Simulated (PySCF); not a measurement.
## Finite-field polarisability of Ar⁺ (argon, charge +1)

[Ne] 3s2 3p5, 2P determinant. All numbers are calculated (PySCF 2.14, no relativity, point nucleus, in def2-QZVPPD (10s7p5d2f1g, 79 functions)). Frozen: [Ne]. Energy changes in a uniform field (μhartree):

```
axis  F (au)        HF       MP2      CCSD   CCSD(T)
   x  0.0055  -100.732  -100.805  -100.413  -100.527
   x   0.011  -402.959  -403.254  -401.690  -402.147
   y  0.0054   -99.791  -100.318   -99.910  -100.087
   y  0.0108  -399.233  -401.344  -399.712  -400.419
```

By symmetry the remaining axis equals y.

Task: Derive α along x at CCSD(T) from the two fields.

Result: With ΔE = −αF²/2 − γF⁴/24, α = −(16 ΔE(F) − ΔE(2F))/(6F²) = 6.646 bohr³.

Task: And the mean polarisability at each level?

Result: The components xx, yy, zz at CCSD(T) are 6.646, 6.864, 6.864, the third axis being equal by symmetry to one of the two computed. Means: HF 6.783, MP2 6.808, CCSD 6.781, CCSD(T) 6.792 bohr³.
